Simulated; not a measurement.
A geometry optimisation was started from the structure below. CH5NSi2 (intended: SMILES [SiH3]C1=N[SiH2]1), force-field geometry of the drawing; pre-relaxed with PBE0/def2-TZVP. The geometry shown is the pre-relaxed one.

```xyz
9

Si    -1.7024    -0.0644    -0.0142
C      0.1680    -0.0664     0.2002
N      0.9062    -0.3990     1.1913
Si     1.9108     0.1481    -0.1912
H     -2.2060    -1.4489     0.1679
H     -2.0275     0.4204    -1.3766
H     -2.2993     0.8368     1.0034
H      2.5773     1.4577    -0.0617
H      2.6729    -0.8842    -0.9190
```
Charge 0, spin multiplicity 1.

The numbers are results of frozen-core MP2/def2-TZVP, restricted, not measurements.

After 7 energy evaluations the energy has fallen by 0.43 kcal/mol and the intended bonds are there. The end point (Cs): first-order saddle, 89i cm⁻¹. The lowest imaginary mode moves mainly H7, H5, H6. The symmetry of the start probably held the run here.
Followed downhill from there, the structure relaxes by a further 0.75 kcal/mol and now the bonds are those of the previous point (now against before: another conformation, H–Si–C–Si torsions 59/83/180° against 0/83/120°). The end point (Cs): minimum.

Final geometry:
```xyz
9

Si    -1.7047    -0.0537     0.0034
C      0.1644    -0.1606     0.1564
N      0.9365    -0.9247     0.8700
Si     1.9046     0.2279    -0.1396
H     -2.3422    -1.0525     0.8836
H     -2.0528    -0.2993    -1.4103
H     -2.1064     1.3154     0.3834
H      2.5701     1.3331     0.5588
H      2.6283    -0.3321    -1.2861
```

Bonds are judged by distance (1.2 times the sum of covalent radii, 1.32 for bridging hydrogen, 1.5 where pieces are held stiffly; atoms across a flat four-ring of two O, N, S or halogen bridges, and doubly bridged s-block atoms, are not joined).
